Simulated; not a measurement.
Md XX, configuration [Hg] 5f2. Method: Dirac Kohn-Sham, PBE, spin-unpolarised, spherical densities, point nucleus; open shells are shared between the two j in proportion to 2j + 1; computed with a radial shooting solver on a logarithmic mesh with Libxc functionals.

Unscreened Slater integrals over Kohn-Sham orbitals (eV). Large and small components are both included. Empty in this configuration: 6p1/2.

integral          value
F0(5f7/2,5f7/2)  31.010
F2(5f7/2,5f7/2)  16.186
F4(5f7/2,5f7/2)  10.974
F6(5f7/2,5f7/2)  8.2338
F0(5f7/2,5f5/2)  31.200
F2(5f7/2,5f5/2)  16.273
F4(5f7/2,5f5/2)  11.030
G2(5f7/2,5f5/2)  16.234
G4(5f7/2,5f5/2)  11.007
G6(5f7/2,5f5/2)  8.2579
F0(5f7/2,6s1/2)  26.437
G3(5f7/2,6s1/2)  6.6030
F0(5f7/2,5d5/2)  32.876
F2(5f7/2,5d5/2)  17.036
F4(5f7/2,5d5/2)  11.540
G1(5f7/2,5d5/2)  21.140
G3(5f7/2,5d5/2)  13.459
G5(5f7/2,5d5/2)  9.7765
F0(5f7/2,6p1/2)  25.667
G4(5f7/2,6p1/2)  5.2270
F0(5f5/2,5f5/2)  31.395
F2(5f5/2,5f5/2)  16.368
F4(5f5/2,5f5/2)  11.093
F0(5f5/2,6s1/2)  26.536
G3(5f5/2,6s1/2)  6.4278
F0(5f5/2,5d5/2)  33.111
F2(5f5/2,5d5/2)  17.196
F4(5f5/2,5d5/2)  11.663
G1(5f5/2,5d5/2)  21.344
G3(5f5/2,5d5/2)  13.604
G5(5f5/2,5d5/2)  9.8831
F0(5f5/2,6p1/2)  25.757
G2(5f5/2,6p1/2)  6.3020
F0(6s1/2,6s1/2)  23.987
F0(6s1/2,5d5/2)  27.418
G2(6s1/2,5d5/2)  5.0528
F0(6s1/2,6p1/2)  23.462
G1(6s1/2,6p1/2)  16.298
F0(5d5/2,5d5/2)  35.229
F2(5d5/2,5d5/2)  18.721
F4(5d5/2,5d5/2)  12.899
F0(5d5/2,6p1/2)  26.558
G3(5d5/2,6p1/2)  3.9509
F0(6p1/2,6p1/2)  22.985

Run time: the run behind this took 0.21 s on one thread (processor not recorded).
